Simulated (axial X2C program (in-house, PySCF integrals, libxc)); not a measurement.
## A run on HsO⁻ that gave no curve

A calculation with an in-house relativistic program for diatomic molecules was to scan the bond of HsO⁻, spin-free and two-component.

Input file and command:
```json
{"zs": [108, 8], "q": -1, "bas": ["dyall-acv3z", "dyall-av3z"], "levels": ["PBE0", "HF", "PW91"], "cc": true, "r0": 1.82, "thr": -2.0, "nmax": 90, "npts": 10, "nst": 2, "ntry": 6}
```
```bash
python so2c.py task.json out
```

Keys: zs atomic numbers; q charge; bas basis sets; levels methods; cc coupled cluster on or off; r0 starting distance in Å; thr threshold in hartree for freezing inner shells (an s shell follows its p shell); nmax most natural virtual spinors; npts points on the curve; nst determinants followed; ntry starts of the search. HF also brings MP2.

Outcome:

It hit its time limit before the bond scan began.
